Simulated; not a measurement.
Polarisability of the astatine ion At+, [Hg] 6p4, at imaginary frequency. Calculated with a radial shooting solver on a logarithmic mesh with Libxc functionals: scalar-relativistic Kohn-Sham, exchange-only LDA, spin-polarised, spherical densities, finite nucleus; open shells are filled with parallel spins first (spin-orbit coupling, left out, can overturn this in heavy ions); Fermi nuclear charge, rms radius 5.5391 fm. Response by self-consistent Sternheimer equations with the Hartree and adiabatic exchange-only LDA kernel, the relativistic mass of each level held fixed and spin-orbit coupling left out.

| w (hartree) | alpha1(iw) (bohr^3) |
|---|---|
| 0.00266 | 25.55 |
| 0.0143 | 25.53 |
| 0.0360 | 25.39 |
| 0.0697 | 24.96 |
| 0.118 | 23.96 |
| 0.186 | 22.01 |
| 0.280 | 18.94 |
| 0.413 | 14.96 |
| 0.605 | 10.77 |
| 0.892 | 7.111 |
| 1.35 | 4.365 |
| 2.12 | 2.476 |
| 3.59 | 1.218 |
| 6.94 | 0.4536 |
| 17.5 | 0.1062 |

Static values: alpha1 = 25.55 bohr^3 (3.786 angstrom^3; uncoupled 41.75). C6 = 258.8, triple-dipole C9 = 4648 atomic units. One-pole (London) frequency 4 C6 / (3 alpha1^2) = 0.528 hartree, against 0.462 for minus the highest occupied eigenvalue.

The run behind this took 2.2 s of wall time on one thread (processor not recorded).
